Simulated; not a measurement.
All-electron atom: Ba2+ in [Kr] 4d9.5 5s2 5p6 6s0.5 (fractional occupations, a model configuration).

Method: Dirac Kohn-Sham, OLYP, spin-unpolarised, spherical densities, finite nucleus; open shells fill j = l - 1/2 first; Fermi nuclear charge, rms radius 4.8378 fm; computed with a radial shooting solver on a logarithmic mesh with Libxc functionals.

Energy parts (hartree):
| part | energy |
|---|---|
| total | -8139.8039 |
| kinetic | 8688.8528 |
| electron-nucleus | -19756.5337 |
| Hartree | 3128.5545 |
| exchange-correlation | -200.6774 |

Orbitals (lengths in bohr, moments of r in powers of bohr; <r^-3> diverges for s and p1/2):
orbital  occ.  eigenvalue (hartree)      <r^2>  <r^-3>
1s1/2       2             -1368.699  0.0008887       -
2s1/2       2             -217.0976    0.01415       -
2p1/2       2             -204.5750    0.01041       -
2p3/2       4             -190.5505    0.01168    6294
3s1/2       2             -46.46413    0.09722       -
3p1/2       2             -41.20874    0.09200       -
3p3/2       4             -38.49335    0.09972    1249
3d3/2       4             -29.28317    0.08238   203.2
3d5/2       6             -28.70307    0.08459   186.1
4s1/2       2              -9.69728     0.5091       -
4p1/2       2              -7.78000     0.5474       -
4p3/2       4              -7.20860     0.5901   263.7
4d3/2       4              -4.07110     0.7178   35.12
4d5/2     5.5              -3.97279     0.7353   31.89
5s1/2       2              -1.81740      2.868       -
5p1/2       2              -1.30031      3.600       -
5p3/2       4              -1.21591      3.897   38.80
6s1/2     0.5              -0.48912      17.12       -

The highest occupied level is 6s1/2 at -13.310 eV. The electron density at the nucleus is 3.227e+05 e/bohr^3. The density falls to 0.001 e/bohr^3 at r = 4.11 bohr.

The calculation behind this took 0.12 s of wall time on one thread (processor not recorded).
